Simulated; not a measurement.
Cost and result up the ladder for GaH2(NMe2) (C2H8GaN) (12 atoms). Total charge 0; singlet. Geometry: r2SCAN-D4/def2-SVP.

```csv
atom,x (Å),y (Å),z (Å)
Ga1,0.322,1.868,0.160
H2,1.809,2.308,0.035
H3,-0.939,2.749,0.399
N4,0.013,0.076,0.006
C5,-1.302,-0.518,0.093
C6,1.058,-0.899,-0.215
H7,-1.566,-1.066,-0.835
H8,-2.070,0.252,0.260
H9,-1.367,-1.249,0.926
H10,2.043,-0.411,-0.276
H11,1.100,-1.647,0.603
H12,0.899,-1.463,-1.157
```

The program on 4 threads of Arm Neoverse V2 on a shared host. Times are rough, and most runs start from the orbitals of an earlier one. CAM-B3LYP-D4/def2-TZVP serves as the yardstick here, not as an exact answer. Differences are given only for rows in sets of like size (and for xTB, whose basis is part of the method), since another set adds its own error. Binding counts from free atoms at the same level (Ga doublet, H doublet, N quartet, C triplet; other spins of the atoms weren't run), without zero-point energy or a counterpoise term.

The 6-31G sets use Cartesian d functions. LC-ωPBE has ω = 0.4 bohr⁻¹. B3LYP takes the VWN-RPA correlation. HSE06 is defined as in plane-wave codes, on full-range PBE exchange.

```json
{"level": "HF/6-31G", "functions": "72", "wall time": "0.35 s", "binding energy per atom (eV)": "2.42", "difference from CAM-B3LYP-D4/def2-TZVP (eV)": "–"}
{"level": "B3LYP-D4/6-31G", "functions": "72", "wall time": "0.85 s", "binding energy per atom (eV)": "3.47", "difference from CAM-B3LYP-D4/def2-TZVP (eV)": "–"}
{"level": "PBE-D4/def2-SVP", "functions": "114", "wall time": "0.9 s", "binding energy per atom (eV)": "3.57", "difference from CAM-B3LYP-D4/def2-TZVP (eV)": "–"}
{"level": "HF/def2-TZVP", "functions": "189", "wall time": "1 s", "binding energy per atom (eV)": "2.53", "difference from CAM-B3LYP-D4/def2-TZVP (eV)": "-0.99"}
{"level": "PBE0-D4/def2-SVP", "functions": "114", "wall time": "1.1 s", "binding energy per atom (eV)": "3.53", "difference from CAM-B3LYP-D4/def2-TZVP (eV)": "–"}
{"level": "revPBE-D4/def2-TZVP", "functions": "189", "wall time": "1.4 s", "binding energy per atom (eV)": "3.47", "difference from CAM-B3LYP-D4/def2-TZVP (eV)": "-0.05"}
{"level": "PBE-D4/def2-TZVP", "functions": "189", "wall time": "1.4 s", "binding energy per atom (eV)": "3.55", "difference from CAM-B3LYP-D4/def2-TZVP (eV)": "0.03"}
{"level": "BLYP-D4/def2-TZVP", "functions": "189", "wall time": "1.5 s", "binding energy per atom (eV)": "3.48", "difference from CAM-B3LYP-D4/def2-TZVP (eV)": "-0.03"}
{"level": "LC-ωPBE/def2-TZVP", "functions": "189", "wall time": "1.9 s", "binding energy per atom (eV)": "3.49", "difference from CAM-B3LYP-D4/def2-TZVP (eV)": "-0.03"}
{"level": "PBE0-D4/def2-TZVP", "functions": "189", "wall time": "1.9 s", "binding energy per atom (eV)": "3.50", "difference from CAM-B3LYP-D4/def2-TZVP (eV)": "-0.02"}
{"level": "PBE-D4/def2-TZVPD", "functions": "237", "wall time": "2 s", "binding energy per atom (eV)": "3.55", "difference from CAM-B3LYP-D4/def2-TZVP (eV)": "0.03"}
{"level": "HSE06-D4/def2-TZVP", "functions": "189", "wall time": "2.2 s", "binding energy per atom (eV)": "3.50", "difference from CAM-B3LYP-D4/def2-TZVP (eV)": "-0.02"}
{"level": "CAM-B3LYP-D4/def2-TZVP", "functions": "189", "wall time": "2.3 s", "binding energy per atom (eV)": "3.52", "difference from CAM-B3LYP-D4/def2-TZVP (eV)": "0.00"}
{"level": "r2SCAN-D4/def2-TZVPD", "functions": "237", "wall time": "4.2 s", "binding energy per atom (eV)": "3.50", "difference from CAM-B3LYP-D4/def2-TZVP (eV)": "-0.02"}
```
